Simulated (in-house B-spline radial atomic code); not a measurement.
Successive ionisation energies of bohrium; each step leads to the configuration of the next row (after the last: [Ar] 3d9). NIST's values go from ground level to ground level; the uncertainty of those that are theory runs from under 0.1 % in few-electron ions to several per cent in heavy many-electron ones. Computed with a radial B-spline atomic code at the basis-set limit: non-relativistic Hartree-Fock, average of the configuration, point nuclei.

This level leaves out relativity, spin-orbit splitting included, which matters for heavy ions.

```csv
ion,configuration,ionisation energy (eV),tabulated value (eV),computed minus tabulated (eV),highest orbital,largest mean radius (bohr)
Bh61+,[Kr] 4d10,4228.4,4216,12,4d,0.27835
Bh62+,[Kr] 4d9,4316.1,4301,15,4d,0.27746
Bh63+,[Kr] 4d8,4404.4,4390,14,4d,0.27657
Bh64+,[Kr] 4d7,4493.3,4486,7,4d,0.27569
Bh65+,[Kr] 4d6,4582.8,4580,3,4d,0.27481
Bh66+,[Kr] 4d5,4672.8,4660,13,4d,0.27393
Bh67+,[Kr] 4d4,?,?,?,?,?
Bh68+,[Kr] 4d3,?,?,?,?,?
Bh69+,[Kr] 4d2,4946.6,5080,-133,4d,0.27134
Bh70+,[Kr] 4d1,5039.0,5170,-131,4d,0.27048
Bh71+,[Ar] 3d10 4s2 4p6,5387.9,5550,-162,4p,0.26963
Bh72+,[Ar] 3d10 4s2 4p5,5475.2,5640,-165,4p,0.26891
Bh73+,[Ar] 3d10 4s2 4p4,5562.9,5740,-177,4p,0.2682
Bh74+,[Ar] 3d10 4s2 4p3,5651.1,5830,-179,4p,0.26749
Bh75+,[Ar] 3d10 4s2 4p2,5739.6,6650,-910,4p,0.26679
Bh76+,[Ar] 3d10 4s2 4p1,?,?,?,?,?
Bh77+,[Ar] 3d10 4s2,6045.2,7040,-995,4s,0.2654
Bh78+,[Ar] 3d10 4s1,6136.8,7140,-1003,4s,0.26454
Bh79+,[Ar] 3d10,10966.3,10930,36,3d,0.14044
```

Fill in the row of Bh67+.

ionisation energy (eV): 4763.5; tabulated value (eV): 4890; computed minus tabulated (eV): -127; highest orbital: 4d; largest mean radius (bohr): 0.27306.

Fill in the row of Bh68+.

ionisation energy (eV): 4854.7; tabulated value (eV): 4980; computed minus tabulated (eV): -125; highest orbital: 4d; largest mean radius (bohr): 0.2722.

Fill in the row of Bh76+.

ionisation energy (eV): 5828.6; tabulated value (eV): 6760; computed minus tabulated (eV): -931; highest orbital: 4p; largest mean radius (bohr): 0.26609.

Where is the largest jump?

From Bh78+ to Bh79+, by a factor of 1.79 (6136.8 to 10966 eV); the highest orbital goes from 4s to 3d.

Cost: 20 timed runs behind this took 0.03 to 0.07 s of wall time each (median 0.06 s), on one thread (processor not recorded).
